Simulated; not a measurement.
Values are calculated unless marked as measured or tabulated.
Neutral tantalum, 73 electrons, occupied as [Xe] 4f14 5d3 6s2. Level of theory: Dirac Kohn-Sham, BLYP, spin-unpolarised, spherical densities, finite nucleus; open shells are shared between the two j in proportion to 2j + 1; Fermi nuclear charge, rms radius 5.3507 fm (a radial shooting solver on a logarithmic mesh with Libxc functionals).

Normalised radial functions P(r) = r R(r) (large component), r in bohr:

r          4f7/2    6s1/2
0.001729  0.0000   0.0277
0.002362  0.0000   0.0342
0.003201  0.0000   0.0410
0.004339  0.0000   0.0478
0.005927  0.0000   0.0535
0.008033  0.0000   0.0557
0.01089   0.0001   0.0516
0.01487   0.0003   0.0375
0.02016   0.0009   0.0112
0.02754   0.0028  -0.0273
0.03732   0.0079  -0.0667
0.05058   0.0213  -0.0871
0.0691    0.0554  -0.0615
0.09365   0.1293   0.0166
0.1269    0.2729   0.1047
0.1734    0.5169   0.1116
0.235     0.8298  -0.0124
0.321     1.1303  -0.1633
0.4351    1.2624  -0.1349
0.5897    1.1617   0.0917
0.8056    0.8819   0.2847
1.092     0.5629   0.1968
1.492     0.2915  -0.1485
2.021     0.1237  -0.4883
2.74      0.0409  -0.6219
3.743     0.0094  -0.5152
5.072     0.0014  -0.2991
6.874     0.0001  -0.1176
9.391     0.0000  -0.0276

4f7/2: eigenvalue -23.512 eV, 0 radial nodes, <r> = 0.645 bohr, 90 % of the charge inside 1.08 bohr. 6s1/2: eigenvalue -5.316 eV, 5 radial nodes at r = 0.0223, 0.0887, 0.230, 0.530, 1.32 bohr, <r> = 3.31 bohr, 90 % of the charge inside 4.94 bohr.

The calculation behind this took 0.17 s (wall time) on one thread (processor not recorded).
